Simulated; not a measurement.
The numbers below are computed, except where a source is named.
Species: the samarium ion Sm3+. Configuration: [Xe] 4f5. Level of theory: scalar-relativistic Kohn-Sham, r2SCAN, spin-polarised, spherical densities, finite nucleus; open shells are filled with parallel spins first (spin-orbit coupling, left out, can overturn this in heavy ions); meta-GGA in the generalised Kohn-Sham scheme; Fermi nuclear charge, rms radius 5.0819 fm (a radial shooting solver on a logarithmic mesh with Libxc functionals).

Local quantities along the radius. ELF = 1/(1 + alpha^2) is the electron localisation function; alpha = (tau - tau_W)/tau_unif compares the Pauli kinetic energy density with that of the uniform gas (summed over spins); 4 pi r^2 rho is in e/bohr. tau is taken from the large components.

r (bohr),ELF,alpha,4 pi r^2 rho
0.002155,0.999,0.02740,12.33
0.002828,0.999,0.03063,18.42
0.003742,0.999,0.03606,27.09
0.004951,0.998,0.04509,38.40
0.006499,0.996,0.06022,51.48
0.008599,0.992,0.08901,65.48
0.01138,0.979,0.1475,76.98
0.01505,0.928,0.2776,82.31
0.01976,0.758,0.5644,80.04
0.02614,0.448,1.109,73.99
0.03459,0.326,1.437,74.12
0.04577,0.493,1.014,87.74
0.06008,0.711,0.6378,105.3
0.07949,0.715,0.6311,106.5
0.1052,0.449,1.109,88.40
0.1392,0.362,1.328,82.02
0.1827,0.649,0.7350,94.57
0.2417,0.735,0.6005,83.79
0.3198,0.333,1.416,47.74
0.4197,0.323,1.449,38.71
0.5554,0.726,0.6137,45.21
0.7348,0.619,0.7845,31.50
0.9722,0.314,1.478,15.79
1.276,0.489,1.022,10.53
1.689,0.707,0.6432,6.451
2.234,0.543,0.9171,2.220
2.956,0.119,2.725,0.3536
3.88,0.004,16.01,0.02429
5.134,0.000,238.0,0.0005109

On this mesh the ELF has minima near r = 0.035, 0.12, 0.37, 0.97 bohr, which separate the shells, and maxima near 0.069 (0.75), 0.21 (0.74), 0.56 (0.73), 1.7 (0.71).

Run time: the calculation behind this took 0.23 s (wall time) on one thread (processor not recorded).
